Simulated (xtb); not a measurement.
F₃Ge, charge +1, singlet, from a rough starting geometry (a state made from the parent by changing its charge); GFN2-xTB run with xtb.

xtb was given this input:
```
$ xtb mol.xyz --gfn 2 --chrg 1 --opt vtight --json

# file mol.xyz
4

F     -1.09895985    -1.26665184     0.02415349
Ge    -0.01447101     0.09776035     0.01358725
F      1.64873122    -0.26618543    -0.03557822
F     -0.62259614     1.57328465    -0.02616564
```

Task: What does xtb print? Leave out banner, timings and long lists.

Result: 
```
   ID    Z sym.   atoms
    1    9 F      1, 3, 4
    2   32 Ge     2

           -------------------------------------------------
          |                Calculation Setup                |
           -------------------------------------------------

           -------------------------------------------------
          |                 G F N 2 - x T B                 |
           -------------------------------------------------

          ...................................................
          :                      SETUP                      :
          :.................................................:
          :  # basis functions                  22          :
          :  # atomic orbitals                  21          :
          :  # shells                            9          :
          :  # electrons                        24          :
          :  max. iterations                   250          :
          :  Hamiltonian                  GFN2-xTB          :
          :  restarted?                      false          :
          :  GBSA solvation                  false          :
          :  PC potential                    false          :
          :  electronic temp.          300.0000000     K    :
          :  accuracy                    1.0000000          :
          :  -> integral cutoff          0.2500000E+02      :
          :  -> integral neglect         0.1000000E-07      :
          :  -> SCF convergence          0.1000000E-05 Eh   :
          :  -> wf. convergence          0.1000000E-03 e    :
          :  Broyden damping             0.4000000          :
          :  net charge                          1          :
          :  unpaired electrons                  0          :
          ...................................................

 iter      E             dE          RMSdq      gap      omega  full diag
   1    -13.6487694 -0.136488E+02  0.295E+01    2.59       0.0  T
   2    -13.6841247 -0.353554E-01  0.156E+01   11.14       1.0  T
   3    -15.4545918 -0.177047E+01  0.155E+01    3.22       1.0  T
   4    -15.2801600  0.174432E+00  0.103E+01    3.22       1.0  T
   5    -15.6448752 -0.364715E+00  0.183E+00    3.80       1.0  T
   6    -15.6399489  0.492626E-02  0.141E+00    4.04       1.0  T
   7    -15.6453687 -0.541984E-02  0.729E-01    3.94       1.0  T
   8    -15.6468100 -0.144127E-02  0.126E-01    3.90       1.0  T
   9    -15.6468086  0.140346E-05  0.380E-02    3.91       1.3  T
[...]
         :: total energy             -15.627377125064 Eh    ::
 * total energy  :   -15.6273771 Eh     change       -0.1582556E-10 Eh
 * total energy  :   -15.6293272 Eh     change       -0.1950050E-02 Eh
 * total energy  :   -15.6309928 Eh     change       -0.1665585E-02 Eh
 * total energy  :   -15.6314392 Eh     change       -0.4464364E-03 Eh
 * total energy  :   -15.6314542 Eh     change       -0.1499362E-04 Eh
 * total energy  :   -15.6314658 Eh     change       -0.1163851E-04 Eh
 * total energy  :   -15.6314843 Eh     change       -0.1851343E-04 Eh
 * total energy  :   -15.6314853 Eh     change       -0.9247823E-06 Eh
 * total energy  :   -15.6314862 Eh     change       -0.9700507E-06 Eh
 * total energy  :   -15.6314863 Eh     change       -0.8677872E-07 Eh
   *** GEOMETRY OPTIMIZATION CONVERGED AFTER 10 ITERATIONS ***
         :: total energy             -15.631486323895 Eh    ::
[...]
        20                          0.4531664              12.3313
        21                          0.4547728              12.3750
      -------------------------------------------------------------
                  HL-Gap            0.1497319 Eh            4.0744 eV
             Fermi-level           -0.7746260 Eh          -21.0786 eV

     #   Z          covCN         q      C6AA      α(0)
     1   9 F        0.717     0.110     8.490     3.441
     2  32 Ge       2.152     0.671   232.557    31.604
     3   9 F        0.717     0.110     8.489     3.441
     4   9 F        0.717     0.110     8.490     3.441

 Mol. C6AA /au·bohr⁶  :        542.286693
 Mol. C8AA /au·bohr⁸  :      31989.159722
 Mol. α(0) /au        :         41.926528

Wiberg/Mayer (AO) data.
largest (>0.10) Wiberg bond orders for each atom

 ---------------------------------------------------------------------------
     #   Z sym  total        # sym  WBO       # sym  WBO       # sym  WBO
 ---------------------------------------------------------------------------
     1   9 F    1.690 --     2 Ge   1.335     3 F    0.178     4 F    0.177
     2  32 Ge   4.004 --     1 F    1.335     4 F    1.335     3 F    1.335
     3   9 F    1.690 --     2 Ge   1.335     1 F    0.178     4 F    0.178
     4   9 F    1.690 --     2 Ge   1.335     3 F    0.178     1 F    0.177
 ---------------------------------------------------------------------------

Topologies differ in total number of bonds
Writing topology from bond orders to xtbtopo.mol

molecular dipole:
                 x           y           z       tot (Debye)
 q only:       -0.040       0.065      -0.011
   full:       -0.039       0.064      -0.011       0.192
molecular quadrupole (traceless):
                xx          xy          yy          xz          yz          zz
 q only:        0.834      -0.004       0.829      -0.040      -0.039      -1.663
  q+dip:        0.233      -0.004       0.231      -0.011      -0.012      -0.464
   full:       -1.399      -0.003      -1.390       0.069       0.063       2.789

optimized geometry written to: xtbopt.xyz

           -------------------------------------------------
          | TOTAL ENERGY              -15.631486323895 Eh   |
          | GRADIENT NORM               0.000101110253 Eh/α |
          | HOMO-LUMO GAP               4.074412989703 eV   |
           -------------------------------------------------

normal termination of xtb
```
